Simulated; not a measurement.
Results of a calculation; reference values are marked as such.
Exchange energies: the exact (Fock) value of the Kohn-Sham orbitals and density-functional approximations, as 100 (|E| - |E exact|)/|E exact|, negative where the magnitude is too small. Species: Tc+ [Kr] 4d5 5s1; At78+ [He] 2s2 2p3; P [Ne] 3s2 3p3; Rf4+ [Rn] 5f14; Ca [Ar] 4s2. Level of theory: non-relativistic Kohn-Sham, exchange-only LDA, spin-polarised, spherical densities, point nucleus (a radial shooting solver on a logarithmic mesh with Libxc functionals). Every spin shell is full or empty, so the densities are truly spherical. Functionals are evaluated on that one density, not self-consistently.

functional            Tc+     At78+         P      Rf4+        Ca
exact (hartree)  -124.064  -106.759  -22.5219  -526.927  -35.0987
LDA                 -5.14     -9.44     -8.04     -3.35     -7.34
PBE                 -0.41     -1.02     -0.49     -0.31     -0.47
RPBE                -0.19     -0.16     +0.09     -0.22     0.00
SOGGA               -2.38     -4.29     -3.54     -1.60     -3.27
G96                 +0.36     -0.09     +0.10     +0.50     +0.14
TPSS                -0.19     +0.01     +0.27     -0.47     +0.18
SCAN                +0.23     +0.01     +0.30     0.00     +0.28
r2SCAN              -0.05     -0.23     +0.06     -0.23     -0.01
MVS                 +0.06     -0.48     -0.18     +0.04     -0.21

Time and hardware: 5 timed runs behind this took 0.11 to 0.47 s of wall time each (median 0.21 s), on one thread (processor not recorded).
